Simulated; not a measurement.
Consider the formal exchange of groups at a C–Al bond: `N=[CH][AlH][NH2]` + dimethyl ether → `COCC=N` + `[NH2][AlH2]`.

Calculated with an electronic-structure code (gas phase, PBE0-D4/def2-TZVP geometries, no zero-point term in ΔE). CBS: MP2 limit from def2 TZ/QZ plus the TZ coupled-cluster correction, frozen cores. This one scheme is used for every species. DFT in def2-TZVPP. B3LYP here is the variant with VWN-RPA as its local correlation; programs differ in this. Each species was taken in one conformer, which may not be the lowest.

Q: Is it downhill or uphill in electronic energy at CCSD(T)/CBS, and by how much? (An estimate is asked.)

A: Computed: Uphill: ΔE = +9.1 kJ/mol.

Q: What do these levels give: r2SCAN-D4, ωB97M-V, PBE, PBE0, B3LYP, HF/def2-TZVPP, MP2/def2-TZVPP, CCSD(T)/def2-TZVPP, HF/def2-QZVPP, SCS-MP2/def2-QZVPP, MP2/CBS(def2), CCSD/CBS(def2)? (An estimate is asked.)

A: The calculation gave: r2SCAN-D4 6.2, ωB97M-V 7.1, PBE 9.3, PBE0 7.1, B3LYP 12.3, HF/def2-TZVPP 6.4, MP2/def2-TZVPP 7.0, CCSD(T)/def2-TZVPP 7.3, HF/def2-QZVPP 6.8, SCS-MP2/def2-QZVPP 9.1, MP2/CBS(def2) 8.8, CCSD/CBS(def2) 9.4 kJ/mol.

Largest T1 diagnostic among the species: 0.012.

Wall times of runs on species here (6 to 12 atoms): PBE0-D4/def2-TZVPP single point (4 runs), 1.1 to 2.4 s each on 2 to 4 threads; CCSD(T)/def2-QZVPP single point, 77 s on 2 threads. They ran on Arm Neoverse V1 or Arm Neoverse V2 (where recorded). Some hosts were shared, so the times are rough. The program was a development build.
